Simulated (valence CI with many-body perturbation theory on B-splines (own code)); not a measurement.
## Questions on At53+

Level of theory: relativistic CI+MBPT: four valence electrons over a frozen Dirac-Fock core [Ar] 3d10, a basis of 9 s, 9 p, 8 d, 6 f, 3 g, 1 h functions for each j, with the one-electron correlation potential Σ1 (screened to all orders), the two-electron term Σ2, the three-electron term Σ3, Breit, model QED; selected single and double excitations, second order for the rest, scaled by the run's own slope (own B-spline code, finite nucleus).

The last digits are not significant, and no measured levels were compared; by estimate large intervals hold to a few tenths of a per cent, small ones and those within an open d or f shell to about a per cent.

Levels are named by their leading jj configuration (3d3/2^4 stands for four electrons in 3d with j = 3/2), which in mixed levels can hold well under half, so a name can repeat and another be missing.

Rates and lifetimes use the calculated energies. Strong lines usually hold to 10 to 20 %, long lifetimes can be off by a factor of two.

Task: What is the ground level?

Result: (4s^2 4p1/2^2) J=0, composition 69 % 4s2 4p2 3P + 31 % 4s2 4p2 1S.

Task: What are the static dipole polarisabilities of the lowest levels?

Result: (4s^2 4p1/2^2) J=0 0.0131 bohr³, of which the core gives 0.00104.

Task: Name the longest-lived excited levels whose lifetime is computed, and their main decay.

Result: (4s^2 4p1/2 4p3/2) J=2 at 14.876 Ry lives 350 ns, mostly by E2 to (4s^2 4p1/2^2) J=0; (4s^2 4p1/2 4p3/2) J=1 at 14.493 Ry lives 20.9 ns, mostly by M1 to (4s^2 4p1/2^2) J=0; (4s^2 4p3/2 4d5/2) J=4 at 46.770 Ry lives 15.6 ns, mostly by M1 to (4s^2 4p1/2 4d5/2) J=3.

Task: What is the ionisation energy?

Result: 3314.2 eV; NIST lists 3312 ± 5 eV (theoretical).

Task: How well does LS coupling describe the low levels?

Result: Among the lowest 20 levels the leading LS term, summed over configurations, holds 59 % on average. For single configurations the figures are 58 % in LS and 97 % in jj coupling. Terms mix most in the J = 2 level at 38.336 Ry, where the leading one holds 30 %.

Task: Where does the other parity begin?

Result: At (4s 4p1/2^2 4p3/2) J=2, 23.748 Ry.

Task: Among levels below 50.580 Ry, which E1 lines absorb most strongly from the ground level?

Result: to (4s^2 4p1/2 4d3/2) J=1 at 3.005 nm, f = 1.77; to (4s 4p1/2^2 4p3/2) J=1 at 3.637 nm, f = 0.625; to (4s 4p1/2 4p3/2^2) J=1 at 2.284 nm, f = 0.00124.

Run time: the run behind this took 73 s of wall time on one thread of Arm Neoverse N1. The host was shared with other jobs.
